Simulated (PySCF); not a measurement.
## A computed series M(OCH3)3(NH3)

Computed with PySCF 2.14.0, PBE0, def2-SVP on the ligands, density fitting, scalar-relativistic core potentials, no spin-orbit coupling, vacuum. Each member is relaxed from one template within its symmetry. Distances are means of the shortest metal–ligand contacts, charges and spins Mulliken's; removal energies are rigid, with the ligand's formal charge and no counterpoise, so too large; for an anion taken off a cation in vacuum most of it is the attraction of opposite charges, and multiply charged cations can part far more cheaply with an electron moved from ligand to metal. lcecp potentials hold a fixed number of 4f electrons in the core, out of states, spins and gaps.

| metal | basis on the metal | point group | M–OCH3 (Å) | M–NH3 (Å) | charge on M (e) | dipole (D) | removal of one OCH3 (eV) | unstable modes (below −25 cm⁻¹) |
| --- | --- | --- | --- | --- | --- | --- | --- | --- |
| Pr | lcecp-1-SVP with ECP48 | Cs | 2.166 | 2.667 | 1.17 | 4.99 | 8.92 | 3 (soft) |
| Lu | def2-SVP with ECP28 | Cs | 1.996 | 2.409 | 1.11 | 5.05 | 9.54 | not given |

Problem. What does the calculation give for Er, lcecp-1-SVP with ECP57?

Solution. point group: C1, M–OCH3 (Å): 2.049, M–NH3 (Å): 2.486, charge on M (e): 1.07, dipole (D): 4.83, removal of one OCH3 (eV): 9.42, unstable modes (below −25 cm⁻¹): not given.
```xyz
20

Er   -0.0027    0.0029   -0.0024
O     1.0049    1.4809    0.9972
C     1.7465    2.3627    1.7463
H     2.1827    3.1757    1.1292
H     1.1454    2.8538    2.5395
H     2.5978    1.8684    2.2578
O    -1.4848   -0.9964    0.9993
C    -2.3680   -1.7451    1.7396
H    -2.8598   -2.5370    1.1373
H    -1.8748   -2.2582    2.5906
H    -3.1803   -1.1275    2.1761
O     0.9910   -0.9976   -1.4886
C     1.7398   -1.7459   -2.3648
H     1.4929   -1.5214   -3.4232
H     2.8288   -1.5651   -2.2519
H     1.5830   -2.8361   -2.2309
N    -1.4336    1.4402   -1.4408
H    -2.0470    2.0451   -0.8930
H    -0.8791    2.0503   -2.0429
H    -2.0349    0.8883   -2.0541
```

Members with unstable modes aren't minima as they stand: saddle points kept by symmetry or, where the modes are soft, flat surfaces and noise. Moved off a saddle point of the template and relaxed again: Er. One start shape was tried for each, so a minimum needn't be the lowest isomer.

Time and hardware: 10 timed runs behind this (inputs of 20 atoms) needed 2.8 s to 11 min of wall time each (median 30 s), on 4 threads of various Arm Neoverse and Intel Xeon processors. The hosts were shared, so the times are rough.
